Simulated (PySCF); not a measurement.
B(H)2(F)(AsH3) (AsBFH5), SMILES BF.[AsH3] (of its parts, which are bonded in the computed structure), neutral, multiplicity 1. Atoms are numbered in the order given.

```xyz
8

B      0.6655    -1.6818     0.0000
H      1.2348    -1.5445     1.0597
H      1.2348    -1.5445    -1.0597
F     -0.4984    -2.3450     0.0000
As    -0.0293     0.8397     0.0000
H     -0.7598     1.5626    -1.1244
H     -0.7598     1.5626     1.1244
H      1.1753     1.7696     0.0000
```

Geometry optimised at B3LYP-D3(BJ)/def2-SVP.

Calculation: TDA-PBE0/def2-SVPD in PySCF.

Vertical excitations. The molecule is in vacuum. State labels are in the subgroup Cs.

Computed UV-visible absorptions:
```tsv
state	symmetry	energy (eV)	λ (nm)	f	main pairs
S1	A"	6.57	189	0.006	HOMO−1→LUMO 93 %
S2	A'	6.87	181	0.387	HOMO→LUMO 87 %
S3	A'	7.11	174	0.071	HOMO→LUMO+1 96 %
S4	A"	7.31	170	0.042	HOMO→LUMO+2 92 %
S5	A"	7.61	163	0.002	HOMO−1→LUMO+1 95 %
S6	A'	7.64	162	0.032	HOMO→LUMO+3 70 %, HOMO−1→LUMO+2 27 %
S7	A'	7.98	155	0.415	HOMO−1→LUMO+2 63 %, HOMO→LUMO+3 23 %
S8	A"	8.06	154	0.013	HOMO−1→LUMO+3 92 %
S9	A'	8.76	142	0.061	HOMO→LUMO+4 80 %, HOMO→LUMO+5 15 %
S10	A"	9.01	138	0.016	HOMO−1→LUMO+4 96 %
T1	A'	5.65	220	0	HOMO→LUMO 89 %
T2	A"	5.97	208	0	HOMO−1→LUMO 74 %, HOMO→LUMO+2 14 %
T3	A"	6.13	202	0	HOMO→LUMO+2 82 %, HOMO−1→LUMO 13 %
T4	A'	6.30	197	0	HOMO→LUMO+1 75 %, HOMO→LUMO+3 13 %
```
Triplets are in the Tamm–Dancoff approximation.
